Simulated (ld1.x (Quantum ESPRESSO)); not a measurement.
# Building the TM potential for polonium (PBE, scalar-relativistic).

| Item | Value |
| --- | --- |
| Element | polonium (Po) |
| Generator | ld1.x (Quantum ESPRESSO) 7.5 |
| Type | norm-conserving Troullier–Martins (Kleinman–Bylander form) |
| Functional | PBE |
| Relativity | scalar-relativistic |
| Frozen core | [Xe] 4f14 |
| Valence charge | 16 |
| Reference configuration | 5d10 6s2 6p2 (charge +2) |
| Partial waves | 6s (bound): rc 1.65 bohr; 5d (bound): rc 1.50 bohr; 6p (bound): rc 1.65 bohr |
| Local potential | the p channel |
| Core correction | none |

All-electron outer shells of the reference configuration (PBE, scalar-relativistic, ld1.x):

| shell | level (eV) | outermost node (bohr) | outermost maximum (bohr) |
| --- | --- | --- | --- |
| 5p | -124.54 | 0.47 | 0.83 |
| 5d | -51.47 | 0.50 | 0.99 |
| 6s | -33.97 | 0.95 | 1.77 |
| 6p | -21.16 | 1.10 | 2.16 |

What the tests gave:

- Cutoffs needed: 80 Ry and 140 Ry (the cutoffs (Ry, on a coarse ladder) from which the occupation-weighted sum of valence levels, in a spherical-Bessel basis at the reference potential, stays within 10 and 1 mRy of its value at 400 Ry)
- Ghost test: ghost state, extra bound levels that the all-electron valence spectrum of the same l lacks: s at -226.0 eV; a true bound ghost makes a file unfit for plane-wave use (spherical-Bessel basis up to 400 Ry, 20 bohr box)
- Largest excitation error: +50 meV (all-electron minus pseudo) for 5d10 6s2 6p4, out of 7 test configurations

Generation and tests took about 3 s on one core of a shared server CPU.
